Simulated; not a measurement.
Reactions of GeH3I (`[GeH3][I]`).

Program: an electronic-structure code. Geometries: PBE0-D4/def2-TZVP. ΔE: electronic, gas phase. CCSD(T)/CBS adds triple-zeta CCSD(T) − MP2 to the extrapolated MP2 energy (def2 sets, frozen cores). This one scheme is used for every species, atoms too. Open shells (•) are unrestricted, without spin–orbit coupling. Spin–orbit coupling would lower the free atoms: a little for F. Elements past krypton have def2 core potentials. For Ge, I, Te outer-core shells are correlated without core-valence functions, so the limit isn't a true one: a few kJ/mol of doubt a bond, and 10 to 20 or more in all where bonds break to atoms. Scalar relativity is left out up to krypton. Each species was taken in one conformer, which may not be the lowest.

```tsv
reaction	CCSD(T)/CBS(def2) (kJ/mol)
`[GeH3][I]` + `OC[TeH]` → `OC[Te][GeH3]` + HI	?
`[GeH3][I]` + H₂S → `[SH][GeH3]` + HI	41
`[GeH3][I]` + `CC#CO` → `CC#C[O][GeH3]` + HI	?
`[GeH3][I]` + CH₃NH₂ → `C[NH][GeH3]` + HI	84
`[GeH3][I]` + `CO[SiH](C)F` → `[CH3][GeH2][I]` + `C[SiH](O)F`	-95
`[GeH3][I]` + `CNC` → `C[N](C)[GeH3]` + HI	83
`[GeH3][I]` + H₂Te → `[GeH3][TeH]` + HI	17
`[GeH3][I]` + F• → `[GeH2][I]`• + H–F	-225
```

**Question.** Fill in the missing values. (Estimate.)

**Answer.** The calculation gave: `[GeH3][I]` + `OC[TeH]` → `OC[Te][GeH3]` + HI: +17.7 kJ/mol; `[GeH3][I]` + `CC#CO` → `CC#C[O][GeH3]` + HI: +46.9 kJ/mol.

Largest T1 diagnostic: 0.012, for `CC#C[O][GeH3]`.

Wall-clock times of runs on species here (2 to 13 atoms): PBE0-D4/def2-TZVP relaxation (19 runs), 0.6 to 74 s each; PBE0-D4/def2-TZVP vibrational analysis (17 runs), 1.2 s to 3.4 min each. They ran on 2 to 4 threads of various AMD EPYC, Arm Neoverse and Intel Xeon processors (where recorded). Some hosts were shared with other jobs. The program was a development build.
